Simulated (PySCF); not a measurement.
## Correlation energy of Te (tellurium, neutral)

[Kr] 4d10 5s1 5p5, high-spin 3P determinant (an excited configuration). All numbers are calculated (PySCF 2.14, a scalar-relativistic core potential, in def2-QZVPPD with the def2 core potential (28 electrons) (8s7p5d4f1g, 91 functions)). Frozen: 4s2 4p6 4d10; 6 electrons correlated.

| level | correlation energy (mhartree) |
| --- | --- |
| CCSD | -175.21 |
| (T) | -30.16 |
| CCSD(T) | -205.37 |

Diagnostics: T1 = 0.036, D1 = 0.0708, largest double amplitude 0.250.

T1 exceeds 0.03, a sign that the reference determinant is poor. A double-excitation amplitude exceeds 0.15, a sign of near-degeneracy.

Cost of the coupled-cluster step: 43 s of wall time on 1 thread of Intel(R) Xeon(R) Platinum 8175M CPU @ 2.50GHz (shared host), for 6 correlated electrons.

Iterations:

```
CC2 = 0
CCSD nocc = (np.int64(4), np.int64(2)), nmo = (82, 82)
frozen orbitals [[0, 1, 2, 3, 4, 5, 6, 7, 8], [0, 1, 2, 3, 4, 5, 6, 7, 8]]
max_cycle = 100
direct = 0
conv_tol = 1e-08
conv_tol_normt = 1e-06
diis_space = 8
diis_start_cycle = 0
Init t2, MP2 energy = -0.124704353456114
Init E_corr(UCCSD) = -0.124704353456286
cycle = 1  E_corr(UCCSD) = -0.14309489277899  dE = -0.0183905393  norm(t1,t2) = 0.127445
cycle = 2  E_corr(UCCSD) = -0.152473828190096  dE = -0.00937893541  norm(t1,t2) = 0.0939672
cycle = 3  E_corr(UCCSD) = -0.172893703958252  dE = -0.0204198758  norm(t1,t2) = 0.0743943
cycle = 4  E_corr(UCCSD) = -0.169340061683144  dE = 0.00355364228  norm(t1,t2) = 0.0279058
cycle = 5  E_corr(UCCSD) = -0.17247814064019  dE = -0.00313807896  norm(t1,t2) = 0.0237134
cycle = 6  E_corr(UCCSD) = -0.174271610282251  dE = -0.00179346964  norm(t1,t2) = 0.0139863
cycle = 7  E_corr(UCCSD) = -0.173772918240554  dE = 0.000498692042  norm(t1,t2) = 0.00847936
cycle = 8  E_corr(UCCSD) = -0.174907050303416  dE = -0.00113413206  norm(t1,t2) = 0.0078014
cycle = 9  E_corr(UCCSD) = -0.175055414807718  dE = -0.000148364504  norm(t1,t2) = 0.00337603
cycle = 10  E_corr(UCCSD) = -0.175218373566005  dE = -0.000162958758  norm(t1,t2) = 0.00188165
cycle = 11  E_corr(UCCSD) = -0.175210846955275  dE = 7.52661073e-06  norm(t1,t2) = 0.00113611
cycle = 12  E_corr(UCCSD) = -0.175218626347673  dE = -7.7793924e-06  norm(t1,t2) = 0.000766872
cycle = 13  E_corr(UCCSD) = -0.175209464519876  dE = 9.1618278e-06  norm(t1,t2) = 0.000518265
cycle = 14  E_corr(UCCSD) = -0.175210847084709  dE = -1.38256483e-06  norm(t1,t2) = 0.000311393
cycle = 15  E_corr(UCCSD) = -0.17521394919248  dE = -3.10210777e-06  norm(t1,t2) = 0.000188827
cycle = 16  E_corr(UCCSD) = -0.175214311044113  dE = -3.61851632e-07  norm(t1,t2) = 0.000114668
cycle = 17  E_corr(UCCSD) = -0.175213077003406  dE = 1.23404071e-06  norm(t1,t2) = 6.97245e-05
cycle = 18  E_corr(UCCSD) = -0.175210436490216  dE = 2.64051319e-06  norm(t1,t2) = 2.49269e-05
cycle = 19  E_corr(UCCSD) = -0.175209442687175  dE = 9.93803042e-07  norm(t1,t2) = 1.0533e-05
cycle = 20  E_corr(UCCSD) = -0.175208704182387  dE = 7.38504787e-07  norm(t1,t2) = 5.45341e-06
cycle = 21  E_corr(UCCSD) = -0.175208677621525  dE = 2.65608619e-08  norm(t1,t2) = 1.11528e-06
cycle = 22  E_corr(UCCSD) = -0.175208675773015  dE = 1.84851051e-09  norm(t1,t2) = 8.06726e-07
UCCSD converged
E(UCCSD) = -266.8151531296862  E_corr = -0.1752086757730146
UCCSD(T) correction = -0.0301596308664658
```
